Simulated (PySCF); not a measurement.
**Unknown compound**

The spectra below were simulated for a compound C$_{8}$H$_{7}$F.

1H NMR (400 MHz, computed): δ 6.96 (m, 1H), 6.80 (s, 1H), 6.78 (m, 1H), 6.52 (m, 1H), 5.91 (m, 1H), 5.03 (m, 1H), 4.91 (m, 1H).

13C{1H} NMR (computed): δ 160.7 (C), 150.8 (C), 147.0 (CH), 143.5 (CH), 134.7 (CH), 132.8 (CH2), 128.4 (C), 100.7 (CH2).

[PySCF: geometry from GFN2-xTB; shielding tensors at PBE0/pcSseg-1 (GIAO); no relativistic terms; no solvent model; single conformer]

References, each an isolated molecule treated in the same way: TMS for 1H, 13C.

**Question.** Which of these isomers gave the spectra?
A. C#CC(F)=C1CC=CC1
B. C=Cc1cccc(F)c1
C. C=CC1=CC(=C)/C1=C/F
D. C#C/C(F)=C\C=C/C=C
E. C#CC1=CC(C)=C[C@@H]1F
F. C=C1C=C/C1=C/C=C/F

**Answer.** C. 

- Rings plus π bonds: 5 (1 ring in the answer).
- 8 carbon signals for 8 carbons: no two carbons are equivalent.
- Carbon types of the structure: 3 × C, 3 × CH, 2 × CH2, which accounts for all hydrogens.
- δC 160.7, 150.8, 128.4: fully substituted alkene carbon; as expected for a trigonal carbon in a double bond.
- δC 147.0, 143.5, 134.7: alkene CH; the olefinic region.
- δC 132.8, 100.7: terminal =CH2 carbon; an sp2 carbon of a C=C bond.
- δH 6.96, 6.80, 6.78: hydrogen on an alkene CH; olefinic region.
- δH 6.52, 5.91, 5.03, 4.91: hydrogen on a terminal =CH2 carbon; a vinylic proton, deshielded by the sp2 carbon and the C=C anisotropy.

The others: C=Cc1cccc(F)c1 has carbons computed at 173.6, 144.3, 143.9, 135.9, 131.1, 121.1, 120.3, 114.7, with a different DEPT pattern; C#CC1=CC(C)=C[C@@H]1F would give 5 signals for carbon-bound and other non-exchanging H, not 7; C=C1C=C/C1=C/C=C/F has carbons computed at 163.6, 155.9, 155.5, 153.9, 149.4, 117.4, 114.0, 103.8, with a different DEPT pattern; C#C/C(F)=C\C=C/C=C has carbons computed at 154.5, 141.1, 139.4, 130.7, 127.8, 124.6, 100.2, 78.7, with a different DEPT pattern; C#CC(F)=C1CC=CC1 would give 5 signals for carbon-bound and other non-exchanging H, not 7.

Splittings by 19F in the carbon and heteronuclear signals aren't shown, as no couplings were computed. Shifts are as computed. Against solution values, carbons near 30 ppm lie about +3 ppm off and those near 130 ppm about +5 ppm. Of 1211 compounds with measured shifts, 218 miss one by over three times the rms of a fit or turn the order of signals round; such compounds aren't used in these exercises. Multiplicities follow the n + 1 count of equivalent neighbours, as no J values were calculated; m marks all less simple cases, F and P coupling included.

Cost: 6 timed runs behind this (PBE0/pcSseg-1 NMR shielding; inputs of 16 atoms) needed 26 to 59 s of wall time each (median 40 s), on one thread of Arm Neoverse V1 or Arm Neoverse V2 (where recorded). Some hosts were shared with other jobs, which can slow a run.
